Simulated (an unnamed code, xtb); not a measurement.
One start relaxed at several levels (xtb for GFN2-xTB, else the unnamed code in def2-TZVP with def2 ECPs; the unnamed code runs restricted): HfF3Cl, start shape: square planar, trans Cl/F, F/F.

```xyz
5

Hf    -0.0901     0.0163     0.0249
F     -0.2192     1.8162    -1.6272
F     -2.4133     0.4378     0.6656
F      0.0390    -1.7835     1.6769
Cl     2.6836    -0.4869    -0.7402
```
Charge 0, spin multiplicity 1.

The start has about C2v symmetry, which a relaxation tends to keep; saddle points are then followed down their imaginary modes, and whether a run stops on one can hang on numerical noise. Bonds are judged by distance (1.2 times the sum of covalent radii, 1.32 for bridging hydrogen, 1.5 where pieces are held stiffly; atoms across a flat four-ring of two O, N, S or halogen bridges, and doubly bridged s-block atoms, are not joined).

```json
[
 {"level": "GFN2-xTB", "first stationary point": "saddle of order 2, 91i, 40i cm⁻¹", "lowering from it (kcal/mol)": "17.3", "final structure": "same bonds, tetrahedral", "point group": "C3v", "Cl–Hf bonds (Å)": "2.198", "F–Hf bonds (Å)": "1.825", "lowest mode (cm⁻¹)": "88", "rough cost (core-s, shared machine)": "-"},
 {"level": "PBE", "first stationary point": "saddle of order 2, 168i, 45i cm⁻¹", "lowering from it (kcal/mol)": "50.9", "final structure": "same bonds, tetrahedral", "point group": "C3v", "Cl–Hf bonds (Å)": "2.350", "F–Hf bonds (Å)": "1.906", "lowest mode (cm⁻¹)": "123", "rough cost (core-s, shared machine)": "200"},
 {"level": "PBE0", "first stationary point": "saddle of order 1 or more (167i, 18i cm⁻¹; values under 40i may be noise)", "lowering from it (kcal/mol)": "50.7", "final structure": "same bonds, tetrahedral", "point group": "C3v", "Cl–Hf bonds (Å)": "2.340", "F–Hf bonds (Å)": "1.891", "lowest mode (cm⁻¹)": "126", "rough cost (core-s, shared machine)": "400"}
]
```

Spin–orbit coupling is left out, which matters for heavy atoms.
